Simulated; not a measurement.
The gradient vanishes at this geometry of [GeH4]+.

```xyz
5

Ge     0.0000     0.0000     0.0000
H      1.5927     0.0000     0.0000
H      0.0000     1.5927     0.0000
H     -1.5927     0.0000     0.0000
H      0.0000    -1.5927     0.0000
```
Charge +1, spin multiplicity 2.

Q: Minimum or saddle, according to Hartree-Fock/def2-TZVP, unrestricted?

A: Saddle of order 3, 891i, 777i, 777i cm⁻¹. Harmonic wavenumbers (cm⁻¹): 891i, 777i, 777i, 748, 1096, 1415, 1726, 1726, 1989. The lowest imaginary mode moves mainly H2, H3, H4, H5. Stepping along it and relaxing lowers the energy by 62.1 kJ/mol: the bonds are kept, in a shape that is four-coordinate with largest angles of 138° and 138° (that point against this one: sorted bond angles differing by up to 42°), and the point group is then D2d (saddle of order 2, 1946i, 1946i cm⁻¹). Further pushes lead 102.1 kJ/mol lower still, to a minimum (one Ge–H bond broken, GeH3 + H, with the loose H on the threefold axis; C3v). Another start of this set ends 68.5 kJ/mol lower than the final point (GeH2 + H2, closest contact Ge···H 2.13 Å; Cs). At the final point <S²> = 0.75.
